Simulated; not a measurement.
Sg, configuration [Rn] 5f14 6d4 7s2. All-electron calculation, scalar-relativistic Kohn-Sham, r2SCAN, spin-polarised, spherical densities, finite nucleus; open shells are filled with parallel spins first (spin-orbit coupling, left out, can overturn this in heavy ions); meta-GGA in the generalised Kohn-Sham scheme; Fermi nuclear charge, rms radius 5.97 fm (estimated from 0.836 A^(1/3) + 0.57 fm). Program: a radial shooting solver on a logarithmic mesh with Libxc functionals.

Unscreened Slater integrals over Kohn-Sham orbitals (cm^-1). They are taken over the spin-up orbitals.

\begin{tabular}{lr}
integral & value \\ \hline
F0(6d,6d) & 87368 \\
F2(6d,6d) & 44838 \\
F4(6d,6d) & 29337 \\
F0(6d,7s) & 74868 \\
G2(6d,7s) & 29237 \\
F0(6d,5f) & 112380 \\
F2(6d,5f) & 30629 \\
F4(6d,5f) & 14905 \\
G1(6d,5f) & 12362 \\
G3(6d,5f) & 10123 \\
G5(6d,5f) & 7875.0 \\
F0(6d,6p) & 105040 \\
F2(6d,6p) & 47745 \\
G1(6d,6p) & 51478 \\
G3(6d,6p) & 32006 \\
F0(7s,7s) & 68049 \\
F0(7s,5f) & 87344 \\
G3(7s,5f) & 3888.7 \\
F0(7s,6p) & 83502 \\
G1(7s,6p) & 9263.3 \\
F0(5f,5f) & 230050 \\
F2(5f,5f) & 115550 \\
F4(5f,5f) & 76227 \\
F6(5f,5f) & 56311 \\
F0(5f,6p) & 166760 \\
F2(5f,6p) & 68385 \\
G2(5f,6p) & 37601 \\
G4(5f,6p) & 28793 \\
F0(6p,6p) & 142810 \\
F2(6p,6p) & 77933 \\
\end{tabular}

Derived for the open shells (J is the average intra-shell exchange parameter used in DFT+U). 6d: Racah B = F2/49 - 5 F4/441 = 582.4 cm^-1, C = 35 F4/441 = 2328 cm^-1, C/B = 4.00, F4/F2 = 0.654, J = (F2 + F4)/14 = 5298 cm^-1.

Timing: the run behind this took 0.36 s on one thread (processor not recorded).
